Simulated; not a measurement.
Computed order of ionisation of neptunium. At each step one electron was removed from each of the four highest sub-shells of the ion before, moves of one valence electron (up to charge 6) and mostly the configuration listed by NIST too were tried, and the lowest configuration was kept. Method: scalar-relativistic Kohn-Sham, r2SCAN, spin-polarised, spherical densities, finite nucleus; meta-GGA in the generalised Kohn-Sham scheme; Fermi nuclear charge, rms radius of each element as measured or else 0.836 A^(1/3) + 0.57 fm; computed with a radial shooting solver on a logarithmic mesh with Libxc functionals. Open shells are filled with parallel spins first.

| species | lowest configuration found | NIST configuration | margin to the next tried (eV) | IE (eV) | NIST IE (eV) | kind |
|---|---|---|---|---|---|---|
| Np | [Rn] 5f5 7s2 | [Rn] 5f4 6d1 7s2 lies 1.592 eV higher | 1.186 | 5.401 | 6.266 | exp. |
| Np+ | [Rn] 5f5 7s1 | [Rn] 5f4 6d1 7s1 lies 1.927 eV higher | 1.927 | 11.615 | 11.5 | semi-emp. |
| Np2+ | [Rn] 5f5 | same | 2.357 | 21.415 | 19.7 | semi-emp. |
| Np3+ | [Rn] 5f4 | same | 6.346 | 34.965 | 33.8 | semi-emp. |
| Np4+ | [Rn] 5f3 | same | 10.131 | 49.821 | 48 | theory |
| Np5+ | [Rn] 5f2 | same | 14.160 | 65.755 | 65 | theory |
| Np6+ | [Rn] 5f1 | same | 13.755 | 82.623 | 92 | theory |
| Np7+ | [Rn] | [Hg] 5f1 6p5 lies 11.947 eV higher | 11.947 | 110.29 | 107 | theory |
| Np8+ | [Hg] 6p5 | differs (not computed) | 32.397 | 123.62 | 121 | theory |
| Np9+ | [Hg] 6p4 | differs (not computed) | 33.383 | 136.71 | 136 | theory |
| Np10+ | [Hg] 6p3 | differs (not computed) | 34.560 | 156.12 | 151 | theory |
| Np11+ | [Hg] 6p2 | same | 29.231 | 170.45 | 179 | theory |
| Np12+ | [Hg] 6p1 | same | 31.651 | 184.44 | 196 | theory |
| Np13+ | [Hg] | same | 34.741 | 236.51 | 233 | theory |

Reference values: NIST Atomic Spectra Database (exp. = measured, semi-emp. = semi-empirical, theory = theoretical value adopted there). Open shells are spherical and high-spin; term and fine-structure splittings are not resolved. Spin-orbit splitting is averaged out at the scalar-relativistic level. Tried without a valid solution: [Rn] 5f6 7s1.

Beside tabulated values, note that scalar-relativistic runs lack spin-orbit coupling.

Time and hardware: 15 timed runs behind this took 0.25 to 0.34 s of wall time each (median 0.29 s), on one thread (processor not recorded).
